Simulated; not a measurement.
Intended: F₂Zn, charge -1, doublet, at a GFN2-xTB geometry (such geometries of metal compounds can be far from the true shape) (a state made from the parent by changing its charge; the spin is typed, not shown lowest) (a gas-phase anion, which may not be bound at this level), PBE0/def2-SVP.

The input:
Input:
```yaml
crystal:
  periodic: [false, false, false]
  atoms:
    - {symbol: Zn, position_ang: [0.15533084, 0.30763284, 0.31327485]}
    - {symbol: F, position_ang: [-0.49605456, 0.68622001, -1.58187777]}
    - {symbol: F, position_ang: [0.10221712, -0.29815586, 0.38058088]}
basis:
  gaussian:
    orbitals: def2-SVP
hamiltonian:
  xc: pbe0
total_charge: -1
magnetization: {spin_polarized: true, initial_magnetization: 1}
```

The log (banner, timings and long lists left out):

```
Functional definition: PBE0
568 factors; integrals over basis functions are off by at most 5.7e-4 eV
mean field evaluation 1: about -53500.2349 eV, gradient 1.1e2 eV
mean field evaluation 2: about -53419.6886 eV, gradient 1.9e2 eV
mean field evaluation 4: about -53537.3756 eV, gradient 2.7e1 eV
mean field evaluation 8: about -53540.2264 eV, gradient 1.5e0 eV
mean field evaluation 16: about -53540.2314 eV, gradient 5.4e-4 eV
mean field -53540.23141659 eV, -1967.5672136874 hartree, gradient 7.1e-6 eV, S^2 0.750404; 0 other end points of the search recorded, 0 dependent functions left out
reference -53540.23144199 eV, -1967.5672146209 hartree; 25, 24 occupied and 34, 35 virtual orbitals, 568 factors
Total energy: -53540.23144199 eV, -1967.5672146209 hartree
```

Task: Find the mistake and give the fix.

Result: Two atoms were placed far too close. The run ends without an error, but with the wrong result: -1967.56721 Eh against -1978.25813 Eh for the correct input (10.69 Eh). Mend: move them back to a bonding distance.
Input:
```diff
-    - {symbol: F, position_ang: [0.10221712, -0.29815586, 0.38058088]}
+    - {symbol: F, position_ang: [-0.02171490, -1.71166282, 0.53762827]}
 basis:
```
